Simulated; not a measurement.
Series: bare boron clusters. Isolated molecules, 0 K electronic values unless said otherwise. Each species was relaxed from one start; no search for lower structures was made at this level. Multiplicities of some members were assumed. Strings in code marks are SMILES.

Level of theory: B3LYP-D3(BJ)/def2-SVPD // PBE0-D3(BJ)/def2-SVP. All candidates: neutral, multiplicity 1. B3LYP has the VWN-RPA correlation part, as in Gaussian.

| Item | Result |
|---|---|
| vertical ionisation energy (Delta-SCF) | 8.78 eV |
| HOMO–LUMO gap | 3.56 eV |
| dipole moment | 1.94 D |

Problem. Identify which member has these values.
A. B12 (quasi-planar)
B. B36 (hexagon with a central hole)
C. B20 double ring
D. B24 double ring

Solution. A, B12 (quasi-planar). The others give B24 double ring: 7.23 eV, 1.93 eV, 0.00 D; B20 double ring: 7.36 eV, 2.40 eV, 0.00 D; B36 (hexagon with a central hole): 7.02 eV, 1.93 eV, 2.20 D
